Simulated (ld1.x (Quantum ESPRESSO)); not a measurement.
# Zr: RRKJ pseudisation with PBE, scalar-relativistic reference atom.

Input for ld1.x (Quantum ESPRESSO) 7.5:

```
&input
   title='Zr', zed=40., rel=1, dft='PBE', iswitch=3,
   config='[Kr] 4d2 5s1.75 5p0.25',
   nld=3, rlderiv=4.55, eminld=-2.0, emaxld=5.0, deld=0.02
 /
 &inputp
   pseudotype=2, tm=.false., lloc=0,
   nlcc=.false.,
   file_pseudopw='Zr.UPF', file_wfcaegen='ae.wfc', file_wfcncgen='nc.wfc', file_beta='beta', file_chi='chi'
 /
3
5P  2  1   0.25   0.00  4.20  4.20  0.0
4D  3  2   2.00   0.00  1.90  1.90  0.0
5S  1  0   1.75   0.00  1.50  1.50  0.0
 &test
   configts(1)='4d2 5s1.75 5p0.25'
 /
```

Command:

```bash
ld1.x < Zr.in > Zr.out
```

The program printed (shortened: banner, matrices, multipoles, cross overlaps and the repeated all-electron block are left out):

```
[... start of the log left out ...]

     Ekin =    7400.123716 Ry,    3700.061858 Ha,  100683.812348 eV
     Encl =  -17328.423544 Ry,   -8664.211772 Ha, -235765.213043 eV
     Eh   =    2959.049904 Ry,    1479.524952 Ha,   40259.924927 eV
     Exc  =    -227.761981 Ry,    -113.880990 Ha,   -3098.859615 eV

     normalization and overlap integrals

     s(1S/1S) =  1.000000  <r> =   0.0371  <r2> =    0.0019  r(max) =   0.0241
     s(2S/2S) =  1.000000  <r> =   0.1626  <r2> =    0.0312  r(max) =   0.1368
     s(2P/2P) =  1.000000  <r> =   0.1417  <r2> =    0.0245  r(max) =   0.1093
     s(3S/3S) =  1.000000  <r> =   0.4585  <r2> =    0.2410  r(max) =   0.4060
     s(3P/3P) =  1.000000  <r> =   0.4621  <r2> =    0.2489  r(max) =   0.4010
     s(4S/4S) =  1.000000  <r> =   1.2129  <r2> =    1.6686  r(max) =   1.0764
     s(4P/4P) =  1.000000  <r> =   1.3684  <r2> =    2.1503  r(max) =   1.1748
     s(3D/3D) =  1.000000  <r> =   0.4525  <r2> =    0.2477  r(max) =   0.3495
     s(4D/4D) =  1.000000  <r> =   2.2789  <r2> =    6.5026  r(max) =   1.5859
     s(5S/5S) =  1.000000  <r> =   3.7099  <r2> =   15.7220  r(max) =   3.1538
     s(5P/5P) =  1.000000  <r> =   5.1302  <r2> =   30.6628  r(max) =   4.1005

     ------------------------ End of All-electron run ------------------------

     --------------------- Generating NC pseudopotential ---------------------

      Generating local pot.: lloc=0, matching radius rcloc =   1.5000

      Wfc   5P  rcut= 4.204  Estimated cut-off energy=        9.84 Ry
      This function has    0 nodes for 0 < r <    4.204
           1        1226        1225   100.59680984555783

 %%%%%%%%%%%%%%%%%%%%%%%%%%%%%%%%%%%%%%%%%%%%%%%%%%%%%%%%%%%%%%%%%%%%%%%%%%%%%%
     Error in routine compute_chi (1):
     n is too large
 %%%%%%%%%%%%%%%%%%%%%%%%%%%%%%%%%%%%%%%%%%%%%%%%%%%%%%%%%%%%%%%%%%%%%%%%%%%%%%

     stopping ...
```

The run stopped because near the origin the numerical χ = (ε − T − V_loc)φ did not join its small-r series within 0.05 bohr.

The run took about 0.18 s on one core of a shared server CPU.
